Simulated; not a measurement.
Reaction (substitution at a C–Si bond): `C[SiH2]C(O)O` + CH₃NH₂ → `CNC(O)O` + `C[SiH3]`

Program: an electronic-structure code. Geometries: PBE0-D4/def2-TZVP. ΔE: electronic, gas phase. CCSD(T)/CBS adds triple-zeta CCSD(T) − MP2 to the extrapolated MP2 energy (def2 sets, frozen cores). This one scheme is used for every species. Functionals use def2-TZVPP. B3LYP here is the variant with VWN-RPA as its local correlation; programs differ in this. Each species was taken in one conformer, which may not be the lowest.

`C[SiH2]C(O)O`:

```xyz
13

C    -0.629   -0.247   -1.853
Si    0.502   -0.654   -0.425
C     0.254    0.633    0.964
O     1.216    0.399    1.958
O    -1.060    0.585    1.482
H    -0.581   -1.018   -2.625
H    -1.663   -0.170   -1.508
H    -0.353    0.706   -2.311
H     1.925   -0.686   -0.859
H     0.141   -1.974    0.170
H     0.340    1.654    0.567
H     1.124    1.081    2.633
H    -1.214   -0.308    1.808
```

CH₃NH₂:

```xyz
7

C     0.498    0.173   -0.212
N    -0.899   -0.094    0.085
H     1.222   -0.298    0.468
H     0.673    1.251   -0.191
H     0.724   -0.167   -1.226
H    -1.133    0.223    1.017
H    -1.086   -1.088    0.060
```

`CNC(O)O`:

```xyz
12

C     1.177   -0.910   -0.013
N     0.740    0.475   -0.085
C    -0.656    0.693    0.070
O    -1.368    0.228   -1.047
O    -1.179    0.015    1.175
H     1.036   -1.366    0.972
H     0.616   -1.499   -0.739
H     2.234   -0.961   -0.283
H     1.254    1.061    0.559
H    -0.804    1.778    0.189
H    -0.926    0.581   -1.826
H    -2.124   -0.094    1.029
```

`C[SiH3]`:

Cartesian coordinates in Å:
```
C -0.618 0.239 -0.732
Si 0.553 -0.213 0.655
H -0.114 0.178 -1.699
H -0.993 1.257 -0.607
H -1.475 -0.439 -0.752
H 1.064 -1.600 0.481
H -0.136 -0.133 1.972
H 1.718 0.712 0.683
```

| level | ΔE (eV) |
| --- | --- |
| r2SCAN-D4 | -0.09 |
| ωB97M-V | -0.08 |
| PBE | -0.02 |
| PBE0 | -0.08 |
| B3LYP | -0.05 |
| CCSD(T)/def2-TZVPP | -0.11 |
| SCS-MP2/def2-QZVPP | -0.08 |
| CCSD/CBS(def2) | -0.07 |

What does CCSD(T)/CBS give? (Best estimate.)

The calculation gave: -0.06 eV. The listed levels differ from it by -0.03, -0.02, 0.04, -0.02, 0.01, -0.05, -0.02, -0.01 eV.

Largest T1 diagnostic among the species: 0.011.

In def2-TZVPP, CCSD(T) changes the Hartree–Fock value by +0.10 eV (the triples alone add +0.01 eV) and MP2 changes it by +0.11 eV. From PBE to PBE0 (25 % exact exchange), in def2-TZVPP and without D4, ΔE moves by −0.06 eV.

CCSD(T)/CBS has its own doubt, a few kJ/mol and more with outer-core shells, so smaller differences from it don't rank the levels.

Wall-clock times of runs on species here (7 to 13 atoms): PBE0-D4/def2-TZVPP single point (4 runs), 0.7 to 2.6 s each; r2SCAN-D4/def2-TZVPP single point (4 runs), 1.4 to 4.6 s each; wB97M-V/def2-TZVPP single point (4 runs), 2.7 to 9.5 s each; PBE0-D4/def2-TZVP relaxation (4 runs), 2.9 to 22 s each; PBE0-D4/def2-TZVP vibrational analysis (2 runs), 18 to 25 s each; CCSD(T)/def2-TZVPP single point (4 runs), 3.9 s to 3.2 min each. They ran on 2 to 4 threads of Arm Neoverse V2 or Intel Xeon Platinum 8488C (where recorded). Some hosts were shared, and the program was a development build.
